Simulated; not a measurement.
Reaction (cleavage of the Si–B bond): `O[SiH2]B(F)F` + `CN[SiH2]F` → `CN([SiH2]O)[SiH2]F` + `FBF`

Computed with an electronic-structure code on PBE0-D4/def2-TZVP structures; ΔE is electronic, products minus reactants. CCSD(T)/CBS is the MP2 limit (def2-TZVPP, def2-QZVPP) plus CCSD(T) − MP2 in def2-TZVPP, frozen cores. This one scheme is used for every species. DFT in def2-TZVPP. Each species was taken in one conformer, which may not be the lowest.

`O[SiH2]B(F)F`:

```xyz
8

O     1.775   -0.384   -0.126
Si    0.207   -0.690    0.277
B    -1.040    0.784   -0.377
F    -2.353    0.657   -0.351
F    -0.574    1.935   -0.832
H     2.111    0.502    0.011
H    -0.145   -1.984   -0.354
H     0.020   -0.820    1.752
```

`CN[SiH2]F`:

```xyz
10

C    -0.591   -1.022   -0.768
N     0.351    0.049   -0.515
Si    0.500    0.904    0.939
F    -0.649    1.996    1.198
H    -1.487   -0.685   -1.301
H    -0.128   -1.825   -1.348
H    -0.915   -1.453    0.181
H     0.761    0.439   -1.349
H     1.777    1.651    0.900
H     0.381   -0.054    2.062
```

`CN([SiH2]O)[SiH2]F`:

```xyz
14

C    -0.633    0.455    1.384
N    -0.068   -0.214    0.206
Si   -0.816    0.130   -1.312
O    -0.716    1.711   -1.755
Si    1.363   -1.124    0.401
F     2.660   -0.188    0.539
H    -1.726    0.469    1.328
H    -0.286    1.488    1.476
H    -0.358   -0.078    2.298
H    -2.273   -0.104   -1.200
H    -0.161   -0.758   -2.305
H     0.154    2.068   -1.941
H     1.288   -1.883    1.671
H     1.572   -1.973   -0.789
```

`FBF`:

```xyz
4

F     0.014    0.819    1.001
B     0.035   -0.013   -0.015
F    -1.114   -0.400   -0.521
H     1.066   -0.406   -0.464
```

```json
{"species": "`O[SiH2]B(F)F`", "r2SCANh-D4 energy (Eh)": "-591.17627"}
{"species": "`CN[SiH2]F`", "r2SCANh-D4 energy (Eh)": "-485.84873"}
{"species": "`CN([SiH2]O)[SiH2]F`", "r2SCANh-D4 energy (Eh)": "-851.82466"}
{"species": "`FBF`", "r2SCANh-D4 energy (Eh)": "-225.23848"}
```

**Question.** Work out ΔE.

**Answer.** ΔE = (-851.82466) + (-225.23848) − (-591.17627) − (-485.84873) = -0.03814 Eh = -100.1 kJ/mol. CCSD(T)/CBS gives -106.3 kJ/mol.

Largest T1 diagnostic among the species: 0.013.

The D4 term adds −10.5 kJ/mol with B3LYP and −6.0 kJ/mol with PBE0; it sums over pairs of atoms, weighted by their polarisabilities, and B3LYP, whose exchange is more repulsive, gets the larger term. Leaving LDA and LC-ωPBE aside and taking each functional with its dispersion term where it has one, the values, not all of them listed here, spread over 21.3 kJ/mol, from BHLYP-D4 to PBE-D4. LDA lies −10.0 kJ/mol from PBE without D4. From BLYP to BHLYP (50 % exact exchange), in def2-TZVPP and without D4, ΔE moves by −15.4 kJ/mol.

B3LYP here is the variant with VWN-RPA as its local correlation; programs differ in this.

Wall-clock times of runs on species here (4 to 14 atoms): PBE-D4/def2-TZVPP single point (4 runs), 0.75 to 5.5 s each on 2 threads, plus one NVIDIA H100 GPU for one of the runs; LC-wPBE/def2-TZVPP single point (2 runs), 2.8 to 4 s each on 2 threads, plus one NVIDIA H100 GPU for one of the runs; r2SCANh-D4/def2-TZVPP single point (4 runs), 1.4 to 6.5 s each on 2 threads, plus one NVIDIA H100 GPU for one of the runs; MP2/def2-QZVPP single point (3 runs), 7 to 23 s each on 2 threads, plus one NVIDIA H100 GPU for one of the runs; PBE0-D4/def2-TZVP relaxation (4 runs), 5.5 to 49 s each on 2 threads, plus one NVIDIA H100 GPU for one of the runs; PBE0-D4/def2-TZVP vibrational analysis (4 runs), 14 s to 3.2 min each on 2 threads, plus one NVIDIA H100 GPU for one of the runs. They ran on AMD EPYC 7R13 or Arm Neoverse V1 (where recorded). Some hosts and some GPUs were shared, and the program was a development build.
